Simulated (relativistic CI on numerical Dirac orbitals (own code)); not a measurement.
## Slater and spin-orbit integrals, Ds²¹⁺

These numbers are calculated, not measured: Dirac-Coulomb-Breit CI, orbitals from a KLI potential per configuration, model QED, unscaled Slater integrals (own radial code, finite nucleus).

Slater integrals F^k, G^k are unscaled and averaged over j, outside the closed core [Xe] 4f14 5d10; ζ comes from projecting the Hamiltonian with its Breit term on Σ l·s of the shell.

- 5f⁸6s²6p: F^2(5f,5f) = 154270, F^4(5f,5f) = 104520, F^6(5f,5f) = 78431, ζ(5f) = 14323, F^2(5f,6p) = 98729, G^2(5f,6p) = 43817, G^4(5f,6p) = 36875, ζ(6p) = 327190 cm⁻¹; <r>(5f) = 0.6636, <r^2>(5f) = 0.5018, <r>(6p) = 0.9856, <r^2>(6p) = 1.081 (bohr units).
- 5f¹⁰6s: F^2(5f,5f) = 152880, F^4(5f,5f) = 103520, F^6(5f,5f) = 77636, ζ(5f) = 13752, G^3(5f,6s) = 60744 cm⁻¹; <r>(5f) = 0.67, <r^2>(5f) = 0.5116, <r>(6s) = 0.8759, <r^2>(6s) = 0.85 (bohr units).
- 5f⁸6s²7s: F^2(5f,5f) = 154870, F^4(5f,5f) = 104990, F^6(5f,5f) = 78805, ζ(5f) = 14287, G^3(5f,7s) = 12044 cm⁻¹; <r>(5f) = 0.6613, <r^2>(5f) = 0.4982, <r>(7s) = 1.447, <r^2>(7s) = 2.315 (bohr units).

Averages of the first 4 configurations, taken without configuration mixing, which lowers the lowest level and can move excited configurations by several eV; other configurations of the list can lie among them:

| Configuration | Parity | States | Average energy above the lowest level (eV) |
| --- | --- | --- | --- |
| 5f⁸6s²6p | odd | 18018 | 63.9 |
| 5f¹⁰6s | even | 2002 | 44.4 |
| 5f⁸6s²7s | even | 6006 | 204.3 |
| 5f⁸6s²8s | even | 6006 | 309.5 |

Time and hardware: the run behind this took 2.2 s of wall time on one thread (processor not recorded).
